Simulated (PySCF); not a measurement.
## Telling isomers of C₄H₆O₄ apart by NMR

Theoretical values (PySCF 2.14.0 with density-fitted response routines): geometry: GFN2-xTB, NMR shieldings at PBE0/pcSseg-1/GIAO. No solvent, no relativistic terms, fast rotation and ring inversion assumed for equivalent nuclei, one conformer.

Chemical shifts δ = σref − σ; 1H, 13C vs TMS, all at this level. Where no couplings were computed, multiplicities follow the n + 1 count of equivalent neighbours, and m marks all less simple cases (inequivalent or close neighbours, rings, F or P nearby). Acid and N–H amide carbonyl carbons lie up to 10 ppm further downfield in solution (hydrogen bonding). Shifts are as computed. Against solution values, carbons near 30 ppm lie about +3 ppm off and those near 130 ppm about +5 ppm. Of 1211 compounds with measured shifts, 218 miss one by over three times the rms of a fit or turn the order of signals round; such compounds aren't used in these exercises. OH and NH positions are gas-phase values without hydrogen bonding to other molecules.

(1) Tabulate the signals of `O=COCCC(=O)O`, `COC(=O)C(=O)OC` and their relative energies.

(2) What is the quickest way to tell O=COCCC(=O)O from COC(=O)C(=O)OC?

## Answers

(1) 
| SMILES | carbon types | δC | δH | E rel. (kcal/mol) |
| --- | --- | --- | --- | --- |
| O=COCCC(=O)O | 1×C 1×CH 2×CH2 | 175.5, 166.5, 62.9, 33.2 | 8.10 (s, 1H), 6.21 (br s, 1H), 4.59 (t, 2H), 2.97 (t, 2H) | 0.0 |
| COC(=O)C(=O)OC | 2×C 2×CH3 | 164.3, 55.1 | 4.02 (s, 6H) | 15.6 |

Energies are electronic energies at PBE0/pcSseg-1 on these geometries, without zero-point or thermal terms, each for the one conformer computed, which needn't be the lowest.

(2) Count the carbon signals: 4 against 2. The first has an ester carbonyl carbon (CH) at 166.5 ppm, the second a methyl carbon bonded to O (CH3) at 55.1 ppm. Their most deshielded carbons lie at 175.5 and 164.3 ppm. In the proton spectra the most deshielded non-exchanging signals are 8.10 (s, 1H) and 4.02 (s, 6H).

Of two timed runs behind this (PBE0/pcSseg-1 NMR shielding; inputs of 14 atoms), the shorter needed 28 s of wall time and the longer 53 s, on one thread (processor not recorded).
